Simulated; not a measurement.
`[CH3][Al]([OH])[OH]` + H₂ → `[OH][AlH][OH]` + CH₄  (hydrogenolysis of the Al–C bond)

Computed with an electronic-structure code on PBE0-D4/def2-TZVP structures; ΔE is electronic, products minus reactants. CCSD(T)/CBS is the MP2 limit (def2-TZVPP, def2-QZVPP) plus CCSD(T) − MP2 in def2-TZVPP, frozen cores. This one scheme is used for every species. Functionals use def2-TZVPP. Each species was taken in one conformer, which may not be the lowest.

(1) Is it downhill or uphill in electronic energy at CCSD(T)/CBS, and by how much? (Best estimate.)

(2) What do these levels give: revPBE-D4, B97M-V, r2SCAN0-D4, BHLYP-D4, CAM-B3LYP-D4, ωB97M-V, LC-ωPBE, SCS-MP2/def2-TZVPP, HF/def2-QZVPP, MP2/def2-QZVPP, MP2/CBS(def2), CCSD/CBS(def2)? (Estimate.)

Largest T1 diagnostic among the species: 0.012.

## Answers

(1) The program gave: Downhill: ΔE = -0.22 eV.

(2) The calculation gave: revPBE-D4 -0.18, B97M-V -0.36, r2SCAN0-D4 -0.23, BHLYP-D4 -0.30, CAM-B3LYP-D4 -0.28, ωB97M-V -0.23, LC-ωPBE -0.27, SCS-MP2/def2-TZVPP -0.27, HF/def2-QZVPP -0.47, MP2/def2-QZVPP -0.19, MP2/CBS(def2) -0.18, CCSD/CBS(def2) -0.26 eV.

From r2SCAN to r2SCAN0 (25 % exact exchange), in def2-TZVPP and without D4, ΔE moves by −0.03 eV. At CCSD(T), def2-SVP lies −0.13 eV from the extrapolated value and def2-TZVPP −0.02 eV. Leaving LDA and LC-ωPBE aside and taking each functional with its dispersion term where it has one, the values spread over 0.19 eV, from B97M-V to revPBE-D4. LDA lies +0.04 eV from PBE without D4.

Wall times of runs on species here (2 to 9 atoms): CCSD(T)/def2-SVP single point (4 runs), 0.1 to 1.5 s each on 2 to 4 threads; CAM-B3LYP-D4/def2-TZVPP single point (4 runs), 0.1 to 1.8 s each on 2 to 4 threads; wB97M-V/def2-TZVPP single point (4 runs), 0.15 to 6 s each on 2 to 4 threads; MP2/def2-QZVPP single point, 9 s on 4 threads. They ran on Arm Neoverse V1 or Intel Xeon 6975P-C (where recorded). Some hosts were shared, and the program was a development build.
